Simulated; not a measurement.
Species: Am0.5+. Configuration: [Rn] 5f(up 3.5, down 3.5) 7s(up 0.75, down 0.75) (fractional occupations, a model configuration).

Method: scalar-relativistic Kohn-Sham, PBEsol, spin-polarised, spherical densities, point nucleus; computed with a radial shooting solver on a logarithmic mesh with Libxc functionals.

Energy parts (eV):
| part | energy |
|---|---|
| total | -826765.30 |
| kinetic | 988011.05 |
| electron-nucleus | -2107411.77 |
| Hartree | 306056.68 |
| exchange-correlation | -13421.26 |

Orbitals (lengths in bohr, moments of r in powers of bohr; r(max) is where P^2 peaks; r(90%) holds 90 % of the orbital's charge):
| orbital | occ. | eigenvalue (eV) | r(max) | <r^2> | r(90%) |
|---|---|---|---|---|---|
| 1s | 2 | -125624.4 | 0.007642 | 0.0002382 | 0.0241 |
| 2s | 2 | -23781.91 | 0.04589 | 0.003545 | 0.0853 |
| 2p | 6 | -19508.31 | 0.03962 | 0.003232 | 0.0840 |
| 3s | 2 | -6067.546 | 0.1302 | 0.02272 | 0.207 |
| 3p | 6 | -4891.489 | 0.1339 | 0.02472 | 0.218 |
| 3d | 10 | -3926.530 | 0.1096 | 0.02064 | 0.206 |
| 4s | 2 | -1576.001 | 0.2894 | 0.1042 | 0.434 |
| 4p | 6 | -1192.670 | 0.3111 | 0.1228 | 0.475 |
| 4d | 10 | -826.0686 | 0.3139 | 0.1334 | 0.503 |
| 4f | 14 | -443.7169 | 0.2708 | 0.1300 | 0.515 |
| 5s | 2 | -356.1584 | 0.5961 | 0.4374 | 0.882 |
| 5p | 6 | -235.6748 | 0.6644 | 0.5602 | 1.00 |
| 5d | 10 | -114.1133 | 0.7469 | 0.7719 | 1.20 |
| 6s | 2 | -53.9314 | 1.263 | 2.145 | 1.97 |
| 6p | 6 | -25.9399 | 1.528 | 3.432 | 2.53 |
| 7s | 1.5 | -6.4005 | 3.331 | 16.79 | 5.63 |
| 5f | 7 | -5.5644 | 0.9572 | 2.351 | 2.24 |

The highest occupied level is 5f at -5.564 eV. Summed over all electrons, <r^2> = 83.01 bohr^2, which gives a Langevin (diamagnetic) susceptibility term of -65.7 x 10^-6 cm^3/mol. The density falls to 0.001 e/bohr^3 at r = 4.87 bohr.

Cost: the calculation behind this needed 0.51 s of wall time on one thread (processor not recorded).
